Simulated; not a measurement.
Reactions of C3H11BSi (`CCB(C)[SiH3]`).

Calculated with an electronic-structure code (gas phase, PBE0-D4/def2-TZVP geometries, no zero-point term in ΔE). CCSD(T)/CBS is the MP2 limit (def2-TZVPP, def2-QZVPP) plus CCSD(T) − MP2 in def2-TZVPP, frozen cores. This one scheme is used for every species. DFT in def2-TZVPP. Each species was taken in one conformer, which may not be the lowest.

```
                                                  reaction  MP2/CBS(def2) (kJ/mol)  PBE-D4 (kJ/mol)  CCSD/CBS(def2) (kJ/mol)
                   `CCB(C)[SiH3]` + H₂ → `CB[SiH3]` + `CC`                     -12              -14                      -24
`CCB(C)[SiH3]` + `B1N[SiH2]1` → `[SiH3][SiH]1BN1` + `CBCC`                     -24              -29                      -25
               `CCB(C)[SiH3]` + H–F → `CB([SiH3])CF` + CH₄                      51               27                       39
       `CCB(C)[SiH3]` + `CC(C)S` → `CCSC(C)C` + `CB[SiH3]`                      44               47                       46
                           `CCB(C)[SiH3]` → `B[Si](C)(C)C`                     -31              -16                      -27
           `CCB(C)[SiH3]` + `BCl` → `CB([SiH3])BCl` + `CC`                       4              -11                        0
           `CCB(C)[SiH3]` + `CCCO` → `CCCO[SiH3]` + `CBCC`                    -116              -88                     -112
               `CCB(C)[SiH3]` + H₂O → `CB(O)[SiH3]` + `CC`                    -137             -144                     -140
             `CCB(C)[SiH3]` + CH₃NH₂ → `CN[SiH3]` + `CBCC`                     -71              -49                      -67
         `CCB(C)[SiH3]` + `N=CS` → `[SiH3]/N=C\S` + `CBCC`                     -66              -49                      -58
```

Problem. Give the CCSD(T)/CBS values in the same order. (Estimate.)

Solution. The program gave: -18, -24, 41, 45, -26, 0, -108, -139, -64, -57 kJ/mol.

Largest T1 diagnostic: 0.015, for `[SiH3][SiH]1BN1`.

Wall times of runs on species here (2 to 18 atoms): PBE-D4/def2-TZVPP single point (23 runs), 0.1 to 9 s each on 2 to 4 threads, plus one NVIDIA H100 GPU for one of the runs; PBE0-D4/def2-TZVP vibrational analysis (17 runs), 0.15 s to 4.7 min each on 2 to 4 threads. They ran on various AMD EPYC, Arm Neoverse and Intel Xeon processors (where recorded). Some hosts and some GPUs were shared with other jobs. The program was a development build.
